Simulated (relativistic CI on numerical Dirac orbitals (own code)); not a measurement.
**Np4+: 6p photoemission**

Computed with this model: Dirac-Coulomb-Breit CI, orbitals from a KLI potential per configuration, a model potential for QED, valence Slater integrals scaled by 0.9, multiplet model of photoemission in the sudden approximation; configurations [Rn] 5f3 → [Xe] 4f14 5d10 5f3 6s2 6p5; 80 K; Lorentzian 0.8 eV and Gaussian 0.5 eV FWHM. Energies are those of the free ion, without screening or charge transfer. The energies are binding energies and can lie tens of eV above those of solids. S is read from ⟨S²⟩ = S(S + 1).

free ion: ground-state S = 1.39, centroid 65.40 eV. Peaks (eV, height): 61.5 (100), 72.5 (50), 74.1 (26), 75.1 (25).

Strongest unbroadened transitions for free ion:

```csv
Energy (eV),Relative strength
60.27,61.5
60.59,56.2
61.04,42.6
61.41,77.6
61.64,47.1
61.79,38.4
61.84,16.5
62.25,3.7
62.39,4.7
63.06,6.8
63.76,6.7
63.85,3.0
64.15,3.5
72.54,100.0
74.11,37.4
74.91,12.5
75.27,30.3
75.61,3.3
```
